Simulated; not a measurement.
Problem. Species: Ra3+. Configuration: [Hg] 6p5 (the NIST ground configuration). All-electron calculation, Dirac Kohn-Sham, PBE, spin-unpolarised, spherical densities, finite nucleus; open shells fill j = l - 1/2 first; Fermi nuclear charge, rms radius 5.7211 fm. Program: a radial shooting solver on a logarithmic mesh with Libxc functionals. Some entries of the table are withheld. Estimate them.

orbital,occ.,eigenvalue (eV),r(max) (bohr)
1s1/2,2,-103924.6,0.008784
2s1/2,2,-19100.87,0.05190
2p1/2,2,-18406.03,0.03743
2p3/2,4,-15331.06,0.04586
3s1/2,2,-4755.482,0.1462
3p1/2,2,-4436.928,0.1357
3p3/2,4,-3737.002,0.1525
3d3/2,4,-3219.120,(1)
3d5/2,6,-3073.952,(2)
4s1/2,2,-1184.699,(3)
4p1/2,2,(4),0.3229
4p3/2,4,(5),0.3561
4d3/2,4,-634.3868,0.3450
4d5/2,6,-601.2808,0.3547
4f5/2,6,-300.1885,0.3059
4f7/2,8,-291.9567,0.3103
5s1/2,2,-265.2656,0.6900
5p1/2,2,-212.3467,0.7142
5p3/2,4,-173.2468,0.7867
5d3/2,4,-96.2015,0.8674
5d5/2,6,-90.6317,0.8925
6s1/2,2,-57.8866,(6)
6p1/2,2,-43.4101,1.668
6p3/2,3,-37.1922,1.857

Solution. 
(1) 3d3/2 r(max) (bohr): 0.1177
(2) 3d5/2 r(max) (bohr): 0.1223
(3) 4s1/2 r(max) (bohr): 0.3265
(4) 4p1/2 eigenvalue (eV): -1042.615
(5) 4p3/2 eigenvalue (eV): -864.4344
(6) 6s1/2 r(max) (bohr): 1.513

The calculation behind this took 0.23 s (wall time) on one thread (processor not recorded).
